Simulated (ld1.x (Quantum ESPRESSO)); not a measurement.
**An all-electron radial function and its pseudo partner (neptunium (Np))**

Columns: radius, all-electron u(r) and pseudo u(r) of the 6s shell (level -63.60 eV) of neptunium in the configuration [Xe] 4f14 5d10 5f4 6s2 6p6 6d1 7s0 7p0; LDA (PZ), scalar-relativistic, TM semilocal scheme, ld1.x (Quantum ESPRESSO) 7.5.

```
r (bohr)  all-electron   pseudo
   0.170       -0.0776  -0.0420
   0.340       -0.0631  -0.1005
   0.510        0.5597  -0.1966
   0.680        0.2829  -0.3532
   0.850       -0.3071  -0.5749
   1.020       -0.7588  -0.8142
   1.190       -0.9765  -0.9786
   1.360       -1.0112  -1.0109
   1.530       -0.9372  -0.9372
   1.700       -0.8128  -0.8128
   1.870       -0.6750  -0.6750
   2.040       -0.5440  -0.5440
   2.210       -0.4288  -0.4288
   2.380       -0.3325  -0.3325
   2.550       -0.2546  -0.2546
   2.720       -0.1929  -0.1929
   2.890       -0.1450  -0.1450
   3.060       -0.1081  -0.1081
   3.230       -0.0802  -0.0802
   3.400       -0.0592  -0.0592
   3.570       -0.0435  -0.0435
   3.740       -0.0319  -0.0319
   3.910       -0.0233  -0.0233
   4.080       -0.0169  -0.0169
   4.250       -0.0123  -0.0123
   4.420       -0.0089  -0.0089
```

**Question.** How many radial nodes do the two functions have?

**Answer.** The all-electron 6s function has n − l − 1 = 5 (the table is too coarse to show those close to the nucleus); the pseudo-wave has 0, since the states of the same l below it are removed with the core.

**Question.** At about which radius was the pseudo-wave matched?

**Answer.** 1.55 bohr. The columns agree to 0.0005 from 1.36 bohr on; several derivatives are matched, so the curves merge somewhat inside the radius.

**Question.** Where does each function peak?

**Answer.** Outermost all-electron maximum near 1.36 bohr, pseudo maximum near 1.36 bohr (to the table’s step).

**Question.** Is the pseudo-wave norm-conserving?

**Answer.** Yes: the TM semilocal scheme keeps the norm inside the radius equal to the all-electron one, which fixes the energy derivative of the logarithmic derivative at the level.

Time and hardware: the calculation behind this took 2.9 s of wall time on one thread (processor not recorded).
